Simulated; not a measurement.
Reactions of C2H8GeSi, SMILES `C=C[SiH2][GeH3]`.

Computed with an electronic-structure code on PBE0-D4/def2-TZVP structures; ΔE is electronic, products minus reactants. CBS: MP2 limit from def2 TZ/QZ plus the TZ coupled-cluster correction, frozen cores. This one scheme is used for every species. Elements past krypton have def2 core potentials. For Ga, Ge, I outer-core shells are correlated without core-valence functions, which leaves a few kJ/mol of doubt a bond. Scalar relativity is left out up to krypton. One conformer a species, not always the lowest. Close contacts that the SMILES don't draw, and that count in the energies: Ga···O 2.32 Å in `C[CH](O)[GaH2]`; O···Ga 2.40 Å in `C[CH]([GaH2])O[SiH2][GeH3]`.

Task: Order these by ΔE at CCSD(T)/CBS, lowest first. (Best estimate.)
A. `C=C[SiH2][GeH3]` + `C[CH](O)[GaH2]` → `C[CH]([GaH2])O[SiH2][GeH3]` + ethylene
B. `C=C[SiH2][GeH3]` + HI → `C=C[SiH2]I` + GeH₄
C. `C=C[SiH2][GeH3]` + `[AlH2][SH]` → `C=C[SiH2][S][AlH2]` + GeH₄
D. `C=C[SiH2][GeH3]` + `BN` → `N[BH][GeH3]` + `C=C[SiH3]`
E. `C=C[SiH2][GeH3]` + `O[SiH](F)F` → `C=C[SiH2]O[SiH](F)F` + GeH₄
F. `C=C[SiH2][GeH3]` + `CC=S` → `C=CC(C)=S` + `[SiH3][GeH3]`
G. `C=C[SiH2][GeH3]` + `[SiH3]Cl` → `Cl[SiH2][SiH2][GeH3]` + ethylene
H. `C=C[SiH2][GeH3]` + `OBO` → `C=COBO` + `[SiH3][GeH3]`

Result: E (-95.2 kJ/mol), A (-84.6 kJ/mol), B (-75.4 kJ/mol), C (-51.0 kJ/mol), G (-7.7 kJ/mol), F (+2.5 kJ/mol), D (+21.3 kJ/mol), H (+75.8 kJ/mol).

Largest T1 diagnostic: 0.017, for `C=CC(C)=S`.

Wall-clock times of runs on species here (2 to 17 atoms): PBE0-D4/def2-TZVP relaxation (21 runs), 2 s to 2.1 min each on 2 to 4 threads, plus one NVIDIA H100 GPU for 3 of the runs; PBE0-D4/def2-TZVP vibrational analysis (14 runs), 3.6 s to 2.6 min each on 2 to 4 threads, plus one NVIDIA H100 GPU for one of the runs. They ran on various AMD EPYC and Arm Neoverse processors (where recorded). Some hosts and some GPUs were shared with other jobs. The program was a development build.
